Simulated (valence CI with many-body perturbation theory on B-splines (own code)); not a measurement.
## Level structure of Rg⁹⁶⁺

Level of theory: configuration interaction combined with many-body perturbation theory (CI+MBPT): five valence electrons over a frozen Dirac-Fock core [Ne], a basis of 9 s, 9 p, 8 d, 6 f, 3 g, 1 h functions for each j, with the one-electron correlation potential Σ1, the two-electron term Σ2, the three-electron term Σ3, Breit, model QED; selected CI, second order for the rest (own B-spline code, finite nucleus).

The last digits are not significant, and no measured levels were compared; by estimate large intervals hold to a few tenths of a per cent, small ones and those within an open d or f shell to about a per cent. Among the levels kept, up to 620 cm⁻¹ of a level comes from second order outside the variational space, and about a tenth of that is noise between levels of different J, which matters for small intervals. The start configuration was taken from a lighter ion of the sequence.

Levels 46 to 53 of 53, with energies above the lowest level, (3s^2 3p1/2^2 3p3/2) J=3/2. "Leading %" is the weight of the configuration and term that name the level; weights of strongly mixed levels are sums over their largest components and can fall short. In the jj column 3d3/2^4 stands for four electrons in 3d with j = 3/2. Lifetimes count E1, E2, E3, M1 and M2 decay at the calculated energies, and are blank where another channel may lead or the interval is too uncertain; long ones can be off by a factor of two.

| No. | Configuration | Term | J | E (× 10³ cm⁻¹) | Leading % | g | Lifetime | Leading jj |
| --- | --- | --- | --- | --- | --- | --- | --- | --- |
| 46 | 3s 3p3 3d | 2P° | 3/2 | 33398 | 26 | 1.336 | 38.1 fs | 3s 3p1/2^2 3p3/2 3d5/2 (77 %) |
| 47 | 3s2 3p 3d2 | 2D° | 5/2 | 33423 | 11 | 1.051 | 64.6 fs | 3s^2 3p1/2 3d3/2 3d5/2 (54 %) |
| 48 | 3s2 3p 3d2 | 4D° | 3/2 | 33444 | 43 | 1.112 | 135 fs | 3s^2 3p1/2 3d3/2 3d5/2 (96 %) |
| 49 | 3s2 3p 3d2 | 2H° | 9/2 | 33473 | 57 | 0.979 | 317 fs | 3s^2 3p1/2 3d3/2 3d5/2 (99 %) |
| 50 | 3s2 3p 3d2 | 4P° | 1/2 | 33506 | 40 | 1.570 | 265 fs | 3s^2 3p1/2 3d3/2 3d5/2 (81 %) |
| 51 | 3s2 3p 3d2 | 4D° | 5/2 | 34097 | 13 | 1.126 | 3.34 fs | 3s^2 3p1/2 3d3/2 3d5/2 (68 %) |
| 52 | 3s2 3p 3d2 | 2F° | 7/2 | 34106 | 41 | 1.090 | 3.82 fs | 3s^2 3p1/2 3d3/2 3d5/2 (80 %) |
| 53 | 3s2 3p 3d2 | 2P° | 3/2 | 34215 | 22 | 1.288 | 3.38 fs | 3s^2 3p1/2 3d3/2 3d5/2 (75 %) |

The run behind this took 3.8 min (wall time) on one thread of Intel Xeon Platinum 8259CL (Skylake/Cascade Lake). The host was shared with other jobs.
